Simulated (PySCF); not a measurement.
# SMILES [NH3+][BH2-]Br, BBrH₅N: shieldings with and without spin–orbit coupling

Atom-mapped SMILES (the numbers label the heavy atoms): `[NH3+:1][BH2-:2][Br:3]`; H(Xn) means a hydrogen on atom n.

[PySCF integrals, density fitting: GIAO shieldings; PBE0/pcJ-1 (dyall-v2z on Br), isolated molecule, finite nuclei, structure from PBE0-D3(BJ)/def2-SVP]

Equivalent atoms are averaged.

Isotropic shieldings, Schrödinger Hamiltonian:
| atoms | σ (ppm) |
| --- | --- |
| Br3 | 2714 |
| N1 | 208.8 |
| B2 | 111.7 |
| H(N1) | 28.53 |
| H(B2) | 28.02 |

Problem. How do these values change with scalar relativity and with spin–orbit coupling?

Solution. 
```tsv
atoms	place against the nearest atom past Zn	scalar change	spin change	σ, full (ppm)
Br3	itself	+23	+283	3020
N1	2 bonds away	-0.1	+7.1	215.7
B2	bonded	-0.8	+6.7	117.6
H(N1)	3 bonds away	-0.01	-0.04	28.48
H(B2)	2 bonds away	-0.02	0.00	27.99
```

Scalar change: spin-free X2C less non-relativistic. Spin change: spin–orbit X2C less spin-free X2C; at a heavy nucleus it also holds the spin-dependent field terms, which shield all compounds of the element alike (a few ppm at F already). Among H and C the largest spin change is at H(N1) (3 bonds away): deshielded by 0.04 ppm, so its chemical shift rises against a spin-free estimate.

Problem. How much does spin–orbit coupling lower the total energy, and what happens to the HOMO–LUMO gap?

Solution. With screened-nuclear spin–orbit coupling the energy falls by 2.1 eV, nearly all of it in the cores of the heavy atoms; the gap goes from 6.79 to 6.74 eV.

Cost: 3 timed runs behind this (PBE0/pcJ-1 Br:dyall-v2z NMR shielding; inputs of 8 atoms) needed 14 to 42 s of wall time each, on one thread of Intel Xeon Platinum 8488C. The hosts were shared with other jobs.
